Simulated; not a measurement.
Reactions of `C=[CH][InH2]`.

Program: an electronic-structure code. Geometries: PBE0-D4/def2-TZVP. ΔE: electronic, gas phase. CBS: MP2 limit from def2 TZ/QZ plus the TZ coupled-cluster correction, frozen cores. This one scheme is used for every species. Elements past krypton have def2 core potentials. For Br, Ge, In, Se outer-core shells are correlated without core-valence functions, which leaves a few kJ/mol of doubt a bond. Scalar relativity is left out up to krypton. One conformer a species, not always the lowest.

Problem. Order these by ΔE at CCSD(T)/CBS, lowest first. (Estimate.)
A. `C=[CH][InH2]` + H₂O → `[OH][InH2]` + ethylene
B. `C=[CH][InH2]` + acetaldehyde → `C[C](=O)[InH2]` + ethylene
C. `C=[CH][InH2]` + `CN([SiH2]Cl)[SiH2]Cl` → `C=[CH][InH][Cl]` + `CN([SiH3])[SiH2]Cl`
D. `C=[CH][InH2]` + `O[SiH2][GeH2][OH]` → `C=C[SiH](O)[GeH2][OH]` + `[InH3]`
E. `C=[CH][InH2]` + HBr → `[Br][InH2]` + ethylene
F. `C=[CH][InH2]` + `C[SeH]` → `C[Se][InH2]` + ethylene
G. `C=[CH][InH2]` + `O[SiH2]F` → `C=CO[SiH2]F` + `[InH3]`

Solution. E (-165.2 kJ/mol), F (-134.1 kJ/mol), A (-55.3 kJ/mol), C (-33.6 kJ/mol), D (-25.4 kJ/mol), B (+8.7 kJ/mol), G (+60.6 kJ/mol).

Largest T1 diagnostic: 0.018, for `C[C](=O)[InH2]`.

Wall-clock times of runs on species here: PBE0-D4/def2-TZVP vibrational analysis (14 runs), 0.8 s to 7.5 min each. They ran on 2 to 4 threads of various AMD EPYC, Arm Neoverse and Intel Xeon processors (where recorded). Some shared hosts; development build.
